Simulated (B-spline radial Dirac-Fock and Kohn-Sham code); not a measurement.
## Conversion-electron coefficients: Po, 2020 keV

Z = 84 (polonium), transition energy 2020 keV. Level of theory: a Dirac-Hartree-Slater potential of the neutral atom with a Latter tail (no hole, which puts coefficients of high multipoles low close above an edge), finite nucleus with surface currents; an atomic code on a B-spline grid. Subshells that would emit electrons below 1 keV are left out, and so is internal pair formation.

```csv
subshell,electron energy (keV),E1,E2,E3,E4,E5
K,1926.89,0.000687,0.00164,0.00314,0.00527,0.00826
L1,2003.06,9.51e-05,0.000238,0.000484,0.000866,0.00145
L2,2003.76,5.06e-06,2.86e-05,0.000102,0.000263,0.000580
L3,2006.19,3.40e-06,6.48e-06,1.24e-05,2.43e-05,5.31e-05
M1,2015.85,2.18e-05,5.50e-05,0.000113,0.000204,0.000345
M2,2016.15,1.31e-06,7.50e-06,2.69e-05,6.99e-05,0.000155
M3,2016.70,9.15e-07,1.76e-06,3.40e-06,6.69e-06,1.48e-05
M4,2017.20,2.78e-09,8.64e-09,2.23e-08,8.00e-08,3.29e-07
M5,2017.32,8.77e-09,1.20e-08,1.84e-08,3.15e-08,6.27e-08
N1,2019.01,5.69e-06,1.44e-05,2.97e-05,5.38e-05,9.12e-05
N2,2019.15,3.42e-07,1.95e-06,7.02e-06,1.83e-05,4.05e-05
N3,2019.30,2.36e-07,4.54e-07,8.79e-07,1.74e-06,3.85e-06
N4,2019.50,7.93e-10,2.47e-09,6.40e-09,2.30e-08,9.47e-08
N5,2019.53,2.48e-09,3.41e-09,5.22e-09,8.93e-09,1.78e-08
N6,2019.82,6.24e-13,1.09e-12,2.19e-12,4.78e-12,1.35e-11
N7,2019.82,3.56e-12,4.50e-12,6.20e-12,9.10e-12,1.46e-11
total,,0.000823,0.00200,0.00392,0.00679,0.0110
```

Q: For a pure E4 transition, what fraction of decays emits a photon?

A: 1/(1 + α) = 0.993 with the total α = 0.00679; the total includes the outer subshells that are not listed, and pair formation is not counted.

Values without a named source are computed, but for edge energies of neutral atoms, which are taken from tables.
